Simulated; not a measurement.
`[SiH3]C1[SiH2]N[SiH2]1` + `O=C[SiH2][SiH3]` → `O=C[SiH]([SiH3])[SiH3]` + `C1[SiH2]N[SiH2]1`  (formal exchange of groups at the Si–C bond)

Isolated molecules relaxed with PBE0-D4/def2-TZVP; ΔE leaves out vibrations. CBS: MP2 limit from def2 TZ/QZ plus the TZ coupled-cluster correction, frozen cores. DFT in def2-TZVPP. One conformer a species, not always the lowest.

`[SiH3]C1[SiH2]N[SiH2]1`:

Z-matrix (Å, degrees):
```
Si
C 1 1.886
Si 1 2.562 2 47.2
N 1 1.730 2 89.4 3 2.4
H 1 1.490 2 114.5 3 -115.3
H 1 1.490 2 115.2 3 119.5
Si 2 1.859 1 115.8 3 -116.6
H 2 1.092 1 113.7 3 114.0
H 3 1.490 1 128.1 2 90.7
H 3 1.490 1 124.5 2 -92.8
H 4 1.004 1 132.2 2 176.9
H 7 1.489 2 111.5 1 168.7
H 7 1.488 2 109.4 1 49.0
H 7 1.489 2 111.5 1 -70.7
```

`O=C[SiH2][SiH3]`:

```xyz
10

O     1.866   -1.222   -1.552
C     0.779   -1.359   -1.052
Si   -0.452    0.106   -0.815
Si   -0.209    0.900    1.376
H     0.468   -2.364   -0.678
H    -1.835   -0.412   -1.008
H    -0.144    1.157   -1.817
H    -1.191    1.985    1.640
H     1.168    1.422    1.572
H    -0.450   -0.213    2.333
```

`O=C[SiH]([SiH3])[SiH3]`:

Z-matrix (Å, degrees):
```
Si
C 1 1.931
Si 1 2.338 2 108.6
Si 1 2.343 2 106.9 3 -120.7
H 1 1.492 2 108.1 3 122.3
O 2 1.204 1 122.2 3 28.0
H 2 1.116 1 118.3 3 -153.3
H 3 1.488 1 109.1 2 174.7
H 3 1.486 1 110.4 2 54.9
H 3 1.485 1 109.6 2 -66.1
H 4 1.486 1 109.3 2 62.9
H 4 1.488 1 110.5 2 -57.2
H 4 1.487 1 109.8 2 -177.4
```

`C1[SiH2]N[SiH2]1`:

Z-matrix (Å, degrees):
```
Si
N 1 1.733
Si 1 2.572 2 42.1
C 1 1.885 2 89.1 3 -0.0
H 1 1.491 2 114.7 3 -117.7
H 1 1.491 2 114.7 3 117.7
H 2 1.004 1 132.1 3 -179.9
H 3 1.491 1 126.4 2 87.6
H 3 1.491 1 126.4 2 -87.6
H 4 1.090 1 115.1 2 -115.9
H 4 1.090 1 115.1 2 115.9
```

```csv
level,ΔE (eV)
ωB97X-V,0.05
HF/def2-TZVPP,0.13
SCS-MP2/def2-TZVPP,0.14
CCSD(T)/def2-TZVPP,0.07
HF/def2-QZVPP,0.14
SCS-MP2/def2-QZVPP,0.15
MP2/CBS(def2),0.15
CCSD/CBS(def2),0.09
```

Task: What does CCSD(T)/CBS give? (Estimate.)

Result: Computed: +0.08 eV. The listed levels differ from it by -0.03, 0.05, 0.06, -0.01, 0.06, 0.07, 0.07, 0.01 eV.

Largest T1 diagnostic among the species: 0.016.

From PBE to PBE0 (25 % exact exchange), in def2-TZVPP and without D4, ΔE moves by +0.05 eV. The D4 term adds +0.04 eV with B3LYP and +0.02 eV with PBE0; it sums over pairs of atoms, weighted by their polarisabilities, and B3LYP, whose exchange is more repulsive, gets the larger term.

B3LYP here is the variant with VWN-RPA as its local correlation; programs differ in this.

CCSD(T)/CBS has its own doubt, a few kJ/mol and more with outer-core shells, so smaller differences from it don't rank the levels.

Wall-clock times of runs on species here (10 to 14 atoms): PBE0-D4/def2-TZVPP single point (4 runs), 3.4 to 6 s each on 2 to 4 threads; wB97X-V/def2-TZVPP single point (4 runs), 10 to 15 s each on 2 to 4 threads; MP2/def2-QZVPP single point (4 runs), 25 to 47 s each on 2 to 4 threads; PBE0-D4/def2-TZVP relaxation (4 runs), 37 to 83 s each on 2 to 4 threads; PBE0-D4/def2-TZVP vibrational analysis (2 runs), 2.3 to 3.6 min each on 2 threads; CCSD(T)/def2-TZVPP single point (4 runs), 1.7 to 16 min each on 2 to 4 threads. They ran on Arm Neoverse V1 or Arm Neoverse V2. The hosts were shared, and the program was a development build.
